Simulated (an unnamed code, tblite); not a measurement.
Removing an electron: trans-Fe(MeOH)2(hfac)2 (C12H10F12FeO6). Total charge 0; quintet. Geometry: PBE-D4/def2-SVP. The unnamed code, gas phase; energy differences of separate SCF runs; the oxidised species is a sextet (the quartet lies 0.82 eV higher at PBE0-D4/def2-SVP).

Cartesian coordinates in Å:
```
Fe 0.332 -0.089 -0.030
O 2.430 -0.426 -0.468
C 3.401 0.233 0.358
H 2.573 -0.192 -1.406
H 4.429 -0.080 0.079
H 3.194 -0.080 1.397
H 3.308 1.338 0.298
O -1.779 0.414 0.333
C -2.814 0.019 -0.576
H -1.933 1.324 0.655
H -3.814 0.136 -0.109
H -2.645 -1.049 -0.802
H -2.776 0.593 -1.527
O 0.712 -0.575 1.873
C 0.589 -1.719 2.419
C 1.146 -1.778 3.852
F 0.543 -0.864 4.637
F 2.473 -1.497 3.833
F 0.990 -2.991 4.423
C 0.035 -2.879 1.844
C -0.388 -2.902 0.501
C -1.046 -4.173 -0.062
F -2.301 -3.884 -0.486
F -1.138 -5.162 0.853
F -0.352 -4.643 -1.118
O -0.293 -1.959 -0.350
H -0.057 -3.786 2.450
O 0.176 0.425 -1.994
C -0.153 1.568 -2.452
C -0.625 1.549 -3.916
F -1.826 0.924 -4.002
F 0.245 0.876 -4.692
F -0.772 2.791 -4.429
C -0.215 2.778 -1.734
C 0.103 2.829 -0.362
C -0.317 4.065 0.446
F 0.611 4.423 1.343
F -1.456 3.738 1.135
F -0.604 5.133 -0.324
O 0.596 1.892 0.346
H -0.580 3.681 -2.236
```

The xTB rows come from tblite. B3LYP takes the VWN-RPA correlation. Single mean-field runs in def2-SVP are fitted with def2-universal-jkfit.

| level | −HOMO (eV) | vertical IE (eV) | −LUMO (eV) | HOMO–LUMO gap (eV) |
| --- | --- | --- | --- | --- |
| GFN1-xTB | – | 14.89 | – | – |
| GFN2-xTB | – | 13.69 | – | – |
| BLYP-D4/def2-SVP | 4.40 | 7.13 | 3.44 | 0.96 |
| B3LYP-D4/def2-SVP | 5.78 | 7.66 | 2.88 | 2.89 |

(1) Estimate the rows for PBE-D4/def2-SVP, r2SCAN-D4/def2-SVP, PBE0-D4/def2-SVP, r2SCAN0-D4/def2-SVP.

Results:

(1) 
| level | −HOMO (eV) | vertical IE (eV) | −LUMO (eV) | HOMO–LUMO gap (eV) | remarks |
| --- | --- | --- | --- | --- | --- |
| PBE-D4/def2-SVP | 4.58 | 7.25 | 3.58 | 1.00 | – |
| r2SCAN-D4/def2-SVP | 4.80 | 7.38 | 3.53 | 1.27 | spin-contaminated (⟨S²⟩ 6.13) (quintet) |
| PBE0-D4/def2-SVP | 6.09 | 7.68 | 2.78 | 3.31 | – |
| r2SCAN0-D4/def2-SVP | 6.23 | 7.70 | 2.86 | 3.36 | – |

  HOMO and LUMO are the levels of the spin that leaves or enters (xTB has no such levels and no spin-polarisation term). Other spin states of the ions may lie lower, which would lower the ionisation energy or raise the affinity. Raw xTB energy differences between charge states are shifted by several eV; the methods need an empirical correction for them.

Timing (inputs of 41 atoms), on AMD EPYC 7R13: r2SCAN-D4/def2-SVP single point in the unnamed code (2 runs), 15 s each on one NVIDIA H100 GPU, with 2 threads; PBE0-D4/def2-SVP single point in the unnamed code (2 runs), 13 to 26 s each on one NVIDIA H100 GPU, with 2 threads; B3LYP-D4/def2-SVP single point in the unnamed code (2 runs), 20 to 23 s each on one NVIDIA H100 GPU, with 2 threads. Each time covers all that its run computed. The hosts and some GPUs were shared with other jobs. The unnamed code was a development build.
